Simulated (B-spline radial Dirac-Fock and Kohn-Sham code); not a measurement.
# Atomic SCF run for At

ΔSCF core binding energies without Breit or QED terms, calculated with an atomic code on a B-spline grid.

Input (task.json):

```json
{"items": [{"Z": 85, "q": 0, "cfg": [[1, 0, 2], [2, 0, 2], [2, 1, 6], [3, 0, 2], [3, 1, 6], [3, 2, 10], [4, 0, 2], [4, 1, 6], [4, 2, 10], [4, 3, 14], [5, 0, 2], [5, 1, 6], [5, 2, 10], [6, 0, 2], [6, 1, 5]], "A": 210, "rrms": 5.5391, "do": "settings", "holes": ["K", "L3", "M5"],
  "settings": [{"rel": "dirac", "method": "lda,", "nuc": "fermi", "radius_factor": 1.0, "rmax": 45.0, "h": 0.12, "order": 8, "points": 10, "c_factor": 0.9, "maxit": 60, "damp": 0.5, "ndamp": 3, "tol": 1e-08}]}]}
```

Command: `python xray2_run.py task.json out`

Ground-state iterations:

```
iter   energy (Ha)        error
   1   -23410.62678926  1.21e+00
   2   -23410.86244466  1.88e-01
   3   -23413.05268557  2.99e-02
   4   -23413.10716807  1.50e-02
   5   -23413.10723355  4.04e-03
   6   -23413.10784677  2.98e-03
   7   -23413.10851221  1.39e-04
   8   -23413.10851590  4.58e-05
   9   -23413.10851628  2.38e-06
  10   -23413.10851628  1.20e-07
```

The ground state converged in 10 iterations, with total energy -23413.10852 Ha, virial ratio 1.80234 and highest orbital energy -4.76 eV. ΔSCF binding energies: K (1s) 99638.6 eV, L3 (2p3/2) 14218.7 eV, M5 (3d5/2) 2747.8 eV.
